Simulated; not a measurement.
# Nudged elastic band run: CH6N2OSn

The input (input.yaml):

```yaml
crystal:
  periodic: [false, false, false]
  atoms:
    - { symbol: "N", position_ang: [-0.301208, 0.576896, 1.404017] }
    - { symbol: C, position_ang: [0.911521, 0.22398, 0.996718] }
    - { symbol: "N", position_ang: [1.142359, -0.7492, 0.13991] }
    - { symbol: Sn, position_ang: [0.57601, 0.23504, -1.922014] }
    - { symbol: O, position_ang: [-1.305886, 0.2818, -0.922265] }
    - { symbol: H, position_ang: [-0.385415, 1.396772, 2.013728] }
    - { symbol: H, position_ang: [-1.018901, 0.410893, 0.583545] }
    - { symbol: H, position_ang: [1.784234, 0.821986, 1.348648] }
    - { symbol: H, position_ang: [0.271146, -1.306368, 0.045909] }
    - { symbol: H, position_ang: [0.212073, -1.442967, -2.481103] }
    - { symbol: H, position_ang: [-1.820534, -0.505732, -1.186492] }
basis:
  gaussian: { orbitals: def2-SVP }
hamiltonian:
  xc: lda
neb:
  order_check: false
  images: 5
  f_tol: 0.05
  max_iterations: 60
  final_atoms:
    - { symbol: "N", position_ang: [-0.22307253, 0.28944755, 1.26266776] }
    - { symbol: C, position_ang: [0.80076903, 0.29517818, 0.28911791] }
    - { symbol: "N", position_ang: [0.88880665, -1.02007039, -0.35883996] }
    - { symbol: Sn, position_ang: [0.0925521, 0.65023477, -1.83295158] }
    - { symbol: O, position_ang: [-1.72046955, 0.50721788, -0.8924174] }
    - { symbol: H, position_ang: [-0.1020361, 1.04804024, 1.94249749] }
    - { symbol: H, position_ang: [-1.14257289, 0.40390569, 0.76484138] }
    - { symbol: H, position_ang: [1.7774463, 0.65827924, 0.66592628] }
    - { symbol: H, position_ang: [0.28669973, -1.69665544, 0.14367537] }
    - { symbol: H, position_ang: [1.8413474, -1.39158046, -0.48300172] }
    - { symbol: H, position_ang: [-2.43407115, 0.19910274, -1.48091451] }
  initial_path:
    images:
      - { positions_ang: [[-0.301208, 0.576896, 1.404017], [0.911521, 0.22398, 0.996718], [1.142359, -0.7492, 0.13991], [0.57601, 0.23504, -1.922014], [-1.305886, 0.2818, -0.922265], [-0.385415, 1.396772, 2.013728], [-1.018901, 0.410893, 0.583545], [1.784234, 0.821986, 1.348648], [0.271146, -1.306368, 0.045909], [0.212073, -1.442967, -2.481103], [-1.820534, -0.505732, -1.186492]] }
      - { positions_ang: [[-0.22996184, 0.53283446, 1.45027614], [0.90301944, 0.23712828, 0.83744774], [1.03123347, -0.84591158, 0.07570644], [0.48127515, 0.29686059, -1.77510309], [-1.45186797, 0.27308156, -1.18489368], [-0.28104307, 1.43337754, 1.95157892], [-1.03319084, 0.39711104, 0.76371108], [1.84218531, 0.74910807, 1.15895048], [0.17364718, -1.38294198, 0.13113152], [0.49317679, -1.17476651, -2.08272059], [-1.86307463, -0.57278146, -1.30548397]] }
      - { positions_ang: [[-0.15871567, 0.48877292, 1.49653528], [0.89451789, 0.25027656, 0.67817748], [0.92010794, -0.94262317, 0.01150289], [0.3865403, 0.35868117, -1.62819217], [-1.59784994, 0.26436312, -1.44752236], [-0.17667113, 1.46998307, 1.88942983], [-1.04748068, 0.38332907, 0.94387715], [1.90013663, 0.67623015, 0.96925297], [0.07614835, -1.45951596, 0.21635403], [0.77428058, -0.90656601, -1.68433818], [-1.90561526, -0.63983092, -1.42447593]] }
      - { positions_ang: [[-0.08746951, 0.44471138, 1.54279442], [0.88601633, 0.26342484, 0.51890723], [0.80898242, -1.03933475, -0.05270067], [0.29180546, 0.42050176, -1.48128126], [-1.74383191, 0.25564468, -1.71015103], [-0.0722992, 1.50658861, 1.82728075], [-1.06177052, 0.36954711, 1.12404323], [1.95808794, 0.60335222, 0.77955545], [-0.02135047, -1.53608995, 0.30157655], [1.05538437, -0.63836552, -1.28595577], [-1.9481559, -0.70688038, -1.5434679]] }
      - { positions_ang: [[-0.13267052, 0.39295677, 1.44941887], [0.85760057, 0.27400929, 0.44231079], [0.83559049, -1.03291329, -0.1547471], [0.22538767, 0.49707943, -1.5985047], [-1.73604446, 0.33950241, -1.43757316], [-0.0822115, 1.35373915, 1.86568633], [-1.08870464, 0.38099997, 1.00430928], [1.89787406, 0.62166123, 0.74167906], [0.08133293, -1.58961178, 0.24894282], [1.31737204, -0.88943717, -1.01830442], [-2.11012765, -0.40488601, -1.52261677]] }
      - { positions_ang: [[-0.17787152, 0.34120216, 1.35604331], [0.8291848, 0.28459373, 0.36571435], [0.86219857, -1.02649184, -0.25679353], [0.15896988, 0.5736571, -1.71572814], [-1.728257, 0.42336015, -1.16499528], [-0.0921238, 1.20088969, 1.90409191], [-1.11563877, 0.39245283, 0.88457533], [1.83766018, 0.63997023, 0.70380267], [0.18401633, -1.64313361, 0.19630909], [1.57935972, -1.14050881, -0.75065307], [-2.2720994, -0.10289163, -1.50176564]] }
      - { positions_ang: [[-0.22307253, 0.28944755, 1.26266776], [0.80076903, 0.29517818, 0.28911791], [0.88880665, -1.02007039, -0.35883996], [0.0925521, 0.65023477, -1.83295158], [-1.72046955, 0.50721788, -0.8924174], [-0.1020361, 1.04804024, 1.94249749], [-1.14257289, 0.40390569, 0.76484138], [1.7774463, 0.65827924, 0.66592628], [0.28669973, -1.69665544, 0.14367537], [1.8413474, -1.39158046, -0.48300172], [-2.43407115, 0.19910274, -1.48091451]] }
```

Launched with:

```bash
$ dft run input.yaml --threads 2 --pin off --max-ram 3072MiB --backend cpu --events-out ev --progress --plain --runs-dir out
```

Output, in part (warnings, iteration lines, the closing report on the highest movable image, with atoms numbered from 0):

```
NEB end point (image 0): max|allowed force component| = 9.541e-3 eV/Å (the criterion of neb.relax_end_points is 1.000e-2)
NEB end point (image 6): max|allowed force component| = 1.369e-2 eV/Å (the criterion of neb.relax_end_points is 1.000e-2)
NEB iter   1: max|band force component| = 1.351e1 eV/Å  barrier→ = 5.9462 eV  barrier← = 5.9636 eV  Δτ_max = 0.1972 Å  (224 SCF iters)
NEB iter   2: max|band force component| = 4.308e0 eV/Å  barrier→ = 2.7604 eV  barrier← = 2.7778 eV  Δτ_max = 0.2000 Å  (190 SCF iters)
NEB iter   3: max|band force component| = 2.170e0 eV/Å  barrier→ = 1.9451 eV  barrier← = 1.9625 eV  Δτ_max = 0.1962 Å  (174 SCF iters)
NEB iter   4: max|band force component| = 8.142e-1 eV/Å  barrier→ = 1.5470 eV  barrier← = 1.5644 eV  Δτ_max = 0.1836 Å  (178 SCF iters)
NEB iter   5: max|band force component| = 6.403e-1 eV/Å  barrier→ = 1.3460 eV  barrier← = 1.3633 eV  Δτ_max = 0.2000 Å  (176 SCF iters)
NEB iter   6: max|band force component| = 8.906e-1 eV/Å  barrier→ = 1.2432 eV  barrier← = 1.2606 eV  Δτ_max = 0.0995 Å  (167 SCF iters)
NEB iter   7: max|band force component| = 5.010e-1 eV/Å  barrier→ = 1.2113 eV  barrier← = 1.2287 eV  Δτ_max = 0.0992 Å  (161 SCF iters)
NEB iter   8: max|band force component| = 6.228e-1 eV/Å  barrier→ = 1.1650 eV  barrier← = 1.1824 eV  Δτ_max = 0.0505 Å  (161 SCF iters)
NEB iter   9: max|band force component| = 9.860e-1 eV/Å  barrier→ = 1.1462 eV  barrier← = 1.1635 eV  Δτ_max = 0.0251 Å  (165 SCF iters)
NEB iter  10: max|band force component| = 1.035e0 eV/Å  barrier→ = 1.1115 eV  barrier← = 1.1288 eV  CI = image 3  Δτ_max = 0.0499 Å  (169 SCF iters)
NEB iter  11: max|band force component| = 8.521e-1 eV/Å  barrier→ = 1.1802 eV  barrier← = 1.1976 eV  CI = image 3  Δτ_max = 0.0997 Å  (168 SCF iters)
NEB iter  12: max|band force component| = 2.789e-1 eV/Å  barrier→ = 1.2784 eV  barrier← = 1.2958 eV  CI = image 3  Δτ_max = 0.0791 Å  (168 SCF iters)
NEB iter  13: max|band force component| = 1.926e-1 eV/Å  barrier→ = 1.2620 eV  barrier← = 1.2794 eV  CI = image 3  Δτ_max = 0.0354 Å  (165 SCF iters)
NEB iter  14: max|band force component| = 7.567e-2 eV/Å  barrier→ = 1.2590 eV  barrier← = 1.2763 eV  CI = image 3  Δτ_max = 0.0123 Å  (164 SCF iters)
NEB iter  15: max|band force component| = 4.171e-2 eV/Å  barrier→ = 1.2578 eV  barrier← = 1.2752 eV  CI = image 3  Δτ_max = 0.0000 Å  (334 SCF iters)
Total energy: -11929.20617930 eV, -438.3902411828 hartree
Atom 0 at    -0.284083     0.440604     1.328250 Å, force     0.005150    -0.003623     0.028219 eV/Å
Atom 1 at     0.883385     0.188757     0.634369 Å, force     0.012435    -0.015619    -0.009601 eV/Å
Atom 2 at     1.112354    -1.007153     0.046844 Å, force     0.012035    -0.000146    -0.009717 eV/Å
Atom 3 at     0.359008     0.553785    -1.801567 Å, force    -0.006710    -0.022882     0.016389 eV/Å
Atom 4 at    -1.542445     0.420679    -1.015447 Å, force     0.041338     0.040816     0.003057 eV/Å
Atom 5 at    -0.280231     1.349981     1.803861 Å, force    -0.002135     0.003838    -0.008046 eV/Å
Atom 6 at    -1.103681     0.368507     0.663000 Å, force    -0.010782     0.008307    -0.006273 eV/Å
Atom 7 at     1.771680     0.819852     0.839265 Å, force    -0.008326     0.000957    -0.001467 eV/Å
Atom 8 at     0.317580    -1.637814     0.272496 Å, force    -0.004136     0.000947     0.002182 eV/Å
Atom 9 at     0.858972    -1.205238    -1.381355 Å, force    -0.008014     0.029972     0.002973 eV/Å
Atom 10 at    -2.027139    -0.348861    -1.369115 Å, force    -0.030854    -0.042566    -0.017716 eV/Å
Dipole moment:    -0.167105     0.043962     0.012064 e Å
```

It converged. A vibrational analysis at the climbing image gives one clearly imaginary mode, 1162i cm⁻¹: a first-order saddle point. The orbitals stay closed-shell, which can raise the energy where a bond breaks towards radicals; this wasn't checked here.

Final band (atoms are numbered from 1 in the order of the input):

```json
{"image": "0", "path coordinate (Å)": "0.00", "energy (eV)": "0.00", "Sn4–H10 (Å)": "1.81", "C2–Sn4 (Å)": "2.94", "N3–H10 (Å)": "2.87"}
{"image": "1", "path coordinate (Å)": "0.59", "energy (eV)": "0.14", "Sn4–H10 (Å)": "1.78", "C2–Sn4 (Å)": "2.76", "N3–H10 (Å)": "2.55"}
{"image": "2", "path coordinate (Å)": "1.17", "energy (eV)": "0.65", "Sn4–H10 (Å)": "1.78", "C2–Sn4 (Å)": "2.65", "N3–H10 (Å)": "2.08"}
{"image": "3", "path coordinate (Å)": "1.76", "energy (eV)": "1.26", "Sn4–H10 (Å)": "1.88", "C2–Sn4 (Å)": "2.52", "N3–H10 (Å)": "1.46"}
{"image": "4", "path coordinate (Å)": "2.39", "energy (eV)": "0.51", "Sn4–H10 (Å)": "2.26", "C2–Sn4 (Å)": "2.31", "N3–H10 (Å)": "1.05"}
{"image": "5", "path coordinate (Å)": "3.01", "energy (eV)": "0.16", "Sn4–H10 (Å)": "2.67", "C2–Sn4 (Å)": "2.29", "N3–H10 (Å)": "1.02"}
{"image": "6", "path coordinate (Å)": "3.64", "energy (eV)": "-0.02", "Sn4–H10 (Å)": "3.01", "C2–Sn4 (Å)": "2.27", "N3–H10 (Å)": "1.03"}
```

The run took 60 s on 2 threads of Intel(R) Xeon(R) 6975P-C (Granite Rapids), on a shared host, peak memory 0.19 GiB.
